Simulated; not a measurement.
Reactions of Br2GaH3OSi (`[SiH3][O][Ga]([Br])[Br]`).

Program: an electronic-structure code. Geometries: PBE0-D4/def2-TZVP. ΔE: electronic, gas phase. CCSD(T)/CBS is the MP2 limit (def2-TZVPP, def2-QZVPP) plus CCSD(T) − MP2 in def2-TZVPP, frozen cores. This one scheme is used for every species. DFT in def2-TZVPP. B3LYP here is the variant with VWN-RPA as its local correlation; programs differ in this. Elements past krypton have def2 core potentials. For As, Br, Ga, Ge, In outer-core shells are correlated without core-valence functions, which leaves a few kJ/mol of doubt a bond. Scalar relativity is left out up to krypton. One conformer a species, not always the lowest.

```
                                                                                         reaction  B3LYP-D4 (eV)  r2SCAN-D4 (eV)
                  `[SiH3][O][Ga]([Br])[Br]` + `CO[AsH2]` → `CO[AsH][SiH3]` + `[OH][Ga]([Br])[Br]`           0.85            0.78
                               `[SiH3][O][Ga]([Br])[Br]` + HBr → `[Br][Ga]([Br])[Br]` + `O[SiH3]`          -0.55           -0.57
`[SiH3][O][Ga]([Br])[Br]` + `[OH][GeH2][SiH3]` → `[OH][GeH]([SiH3])[SiH3]` + `[OH][Ga]([Br])[Br]`           0.81            0.76
   `[SiH3][O][Ga]([Br])[Br]` + `[CH3][InH][CH3]` → `[CH3][InH][CH2][SiH3]` + `[OH][Ga]([Br])[Br]`           0.94            0.86
                               `[SiH3][O][Ga]([Br])[Br]` + HCl → `[Cl][Ga]([Br])[Br]` + `O[SiH3]`          -0.42           -0.45
```

Problem. Give the CCSD(T)/CBS values in the same order. (An estimate is asked.)

Solution. The program gave: 0.85, -0.53, 0.82, 0.87, -0.39 eV.

Largest T1 diagnostic: 0.013, for `[OH][GeH]([SiH3])[SiH3]`.

Wall-clock times of runs on species here (2 to 13 atoms): PBE0-D4/def2-TZVPP single point (13 runs), 0.2 to 12 s each on 2 to 4 threads; PBE0-D4/def2-TZVP vibrational analysis (12 runs), 1.5 s to 13 min each on 2 to 4 threads, plus one NVIDIA H100 GPU for 2 of the runs. They ran on various AMD EPYC, Arm Neoverse and Intel Xeon processors (where recorded). Some hosts and some GPUs were shared, and the program was a development build.
